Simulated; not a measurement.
Reactions of `[SiH3]B1CO1`.

Calculated with an electronic-structure code (gas phase, PBE0-D4/def2-TZVP geometries, no zero-point term in ΔE). CCSD(T)/CBS adds triple-zeta CCSD(T) − MP2 to the extrapolated MP2 energy (def2 sets, frozen cores). This one scheme is used for every species. Double bonds are as drawn, so ΔE can hold a change between cis and trans. Functionals use def2-TZVPP. For Ge outer-core shells are correlated without core-valence functions, which leaves a few kJ/mol of doubt a bond. Scalar relativity is left out up to krypton. One conformer a species, not always the lowest.

```tsv
reaction	PBE0-D4 (kJ/mol)	ωB97X-V (kJ/mol)	B2PLYP (kJ/mol)
`[SiH3]B1CO1` + NH₃ → `NB1CO1` + SiH₄	-106	-109	-113
`[SiH3]B1CO1` + `N/C=C\N` → `N/C=C/[SiH3]` + `NB1CO1`	-174	-173	-180
`[SiH3]B1CO1` → `B[SiH2]C=O`	138	133	128
`[SiH3]B1CO1` → `B1CO1` + `[SiH2]`	247	241	225
`[SiH3]B1CO1` + `FC1NCO1` → `FC1OCN1[SiH3]` + `B1CO1`	-44	-53	-56
`[SiH3]B1CO1` + `B/C=C/O` → `B/C=C/O[SiH3]` + `B1CO1`	-62	-74	-81
`[SiH3]B1CO1` → `[SiH3]C1BO1`	5	1	-2
`[SiH3]B1CO1` + `N[CH](F)[GeH3]` → `NB1CO1` + `F[CH]([SiH3])[GeH3]`	-121	-120	-125
`[SiH3]B1CO1` + H₂O → `OB1CO1` + SiH₄	-114	-120	-125
`[SiH3]B1CO1` → `B1OC[SiH2]1`	-29	-29	-26
```

Q: Give the CCSD(T)/CBS values in the same order. (An estimate is asked.)

A: the program gave: -104, -173, 131, 230, -55, -78, -2, -125, -113, -32 kJ/mol.

Largest T1 diagnostic: 0.016, for `B[SiH2]C=O`.

Wall times of runs on species here (3 to 12 atoms): PBE0-D4/def2-TZVPP single point (19 runs), 0.2 to 4 s each on 2 to 4 threads; PBE0-D4/def2-TZVP vibrational analysis (14 runs), 0.8 s to 2.6 min each on 2 threads. They ran on various AMD EPYC, Arm Neoverse and Intel Xeon processors (where recorded). Some hosts were shared, so the times are rough. The program was a development build.
